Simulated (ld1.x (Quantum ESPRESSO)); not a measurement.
**PBE ultrasoft dataset for Dy (Z = 66), scalar-relativistic all-electron reference.**

ld1.x (Quantum ESPRESSO) 7.5 input, shortened:

```
&input
   title='Dy', zed=66., rel=1, dft='PBE', iswitch=3,
   config='[Xe] 4f9.5 5d0.5 6s2 6p0'
 /
 &inputp
   pseudotype=3, tm=.true., lloc=-1, rcloc=3.40,
   nlcc=.true., new_core_ps=.true., rcore=0.60
 /
8
5S  1  0   2.00   0.00  1.65  1.75  0.0
6S  2  0   2.00   0.00  1.65  1.75  0.0
5P  2  1   6.00   0.00  2.35  2.65  0.0
6P  3  1   0.00   0.00  2.35  2.65  0.0
5D  3  2   0.50   0.00  3.05  4.10  0.0
5D  3  2   0.00   1.00  3.05  4.10  0.0
4F  4  3   9.50   0.00  0.75  1.05  0.0
4F  4  3   0.00   0.65  0.75  1.05  0.0
 &test
   configts(1)='4f9.5 5s2 5p6 5d0.5 6s2 6p0'
 /
```

All-electron outer shells of the reference configuration (PBE, scalar-relativistic, ld1.x):

```csv
shell,level (eV),outermost node (bohr),outermost maximum (bohr)
4p,-295.13,0.28,0.51
4d,-156.44,0.26,0.53
5s,-50.91,0.63,1.16
5p,-26.98,0.67,1.31
4f,-6.06,–,0.53
6s,-4.05,1.56,3.35
5d,-1.76,0.76,2.01
6p,-1.27,1.89,4.64
```

Q: Is a potential produced?

A: No. ld1.x (Quantum ESPRESSO) 7.5 stopped with "chargeps: negative rho": the pseudo-density turned negative during the self-consistent test, most likely because a state had been found with a wrong node count and its wave set to zero before. Before that it printed "Warning: n=1, l=0 expected 0 nodes, found 1".

The run behind this lasted 0.7 s of wall time on one thread (processor not recorded).
